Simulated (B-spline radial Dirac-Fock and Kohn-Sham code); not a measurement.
Ionisation cross sections of Es by electron impact

System: the Es atom, configuration 1s2 2s2 2p6 3s2 3p6 3d10 4s2 4p6 4d10 4f14 5s2 5p6 5d10 5f11 6s2 6p6 7s2.

Input of the calculation (task.json; shells as n, l, electrons):

```json
{"items": [{
  "Z": 99,
  "q": 0,
  "cfg": [[1, 0, 2], [2, 0, 2], [2, 1, 6], [3, 0, 2], [3, 1, 6], [3, 2, 10], [4, 0, 2], [4, 1, 6], [4, 2, 10], [4, 3, 14], [5, 0, 2], [5, 1, 6], [5, 2, 10], [5, 3, 11], [6, 0, 2], [6, 1, 6], [7, 0, 2]],
  "A": 252,
  "rrms": 5.8505,
  "do": "impact",
  "T": [10.0, 15.0, 20.0, 30.0, 40.0, 50.0, 70.0, 100.0, 150.0, 200.0, 300.0, 500.0, 1000.0, 2000.0, 3000.0, 5000.0, 10000.0, 15000.0, 20000.0, 30000.0, 50000.0, 100000.0, 200000.0, 300000.0, 1000000.0],
  "ie": 6.3684
}]}
```

Command: `python xray2_run.py task.json out`

Calculated with a B-spline atomic structure program, using the relativistic binary-encounter-Bethe (RBEB) model with Dirac-Fock orbital kinetic energies; direct ionisation only. For shells bound by less than 100 eV the term U + B of the denominator is divided by n when n is 3 or more, and by 2 for n = 1, 2 in singly charged ions. Excitation-autoionisation and multiple ionisation are left out; it is a semi-empirical estimate, least reliable for totals near the maximum.

Orbital inputs (open shells are filled statistically over j, and the NIST value is set on the highest orbital of the configuration average):

```
subshell     N    B (eV)             source of B    U (eV)
      1s     2  139468.4           Dirac-Fock −ε  221029.3
      2s     2   27005.5           Dirac-Fock −ε   56501.2
   2p1/2     2   26085.8           Dirac-Fock −ε   56447.3
   2p3/2     4   20531.1           Dirac-Fock −ε   32483.3
      3s     2    7065.1           Dirac-Fock −ε   18010.3
   3p1/2     2    6644.6           Dirac-Fock −ε   17817.9
   3p3/2     4    5328.4           Dirac-Fock −ε   11732.0
   3d3/2     4    4678.1           Dirac-Fock −ε   11486.7
   3d5/2     6    4425.0           Dirac-Fock −ε   10455.7
      4s     2    1922.8           Dirac-Fock −ε    6254.6
   4p1/2     2    1727.4           Dirac-Fock −ε    6068.9
   4p3/2     4    1367.6           Dirac-Fock −ε    4243.1
   4d3/2     4    1059.9           Dirac-Fock −ε    3958.9
   4d5/2     6     995.3           Dirac-Fock −ε    3639.6
   4f5/2     6     589.7           Dirac-Fock −ε    3238.3
   4f7/2     8     572.0           Dirac-Fock −ε    3129.2
      5s     2     456.0           Dirac-Fock −ε    1989.7
   5p1/2     2     373.9           Dirac-Fock −ε    1844.4
   5p3/2     4     282.5           Dirac-Fock −ε    1303.4
   5d3/2     4     160.0           Dirac-Fock −ε    1059.3
   5d5/2     6     146.0           Dirac-Fock −ε     966.1
   5f5/2  4.71     12.89           Dirac-Fock −ε     511.7
   5f7/2  6.29     10.94           Dirac-Fock −ε     478.5
      6s     2     69.57           Dirac-Fock −ε     459.0
   6p1/2     2     42.92           Dirac-Fock −ε     371.7
   6p3/2     4     27.63           Dirac-Fock −ε     223.6
      7s     2      6.37  NIST ionisation energy     34.50
```

Inner-shell cross sections in barn (the model is not trusted for the total of d- and f-block atoms):

```
T (eV)      K    L1    L2    L3    M4    M5
  5000      –     –     –     –  94.8   313
 10000      –     –     –     –  1250  2260
 15000      –     –     –     –  1690  2930
 20000      –     –     –     –  1840  3140
 30000      –  2.39  3.47  38.7  1860  3130
 50000      –  16.6  18.5  86.2  1690  2800
100000      –  29.6  31.8   116  1340  2180
200000  0.381  34.5  36.5   119  1040  1680
300000  0.999  35.7  37.6   117   922  1490
 1e+06   3.04  41.4  43.3   126   816  1310
```
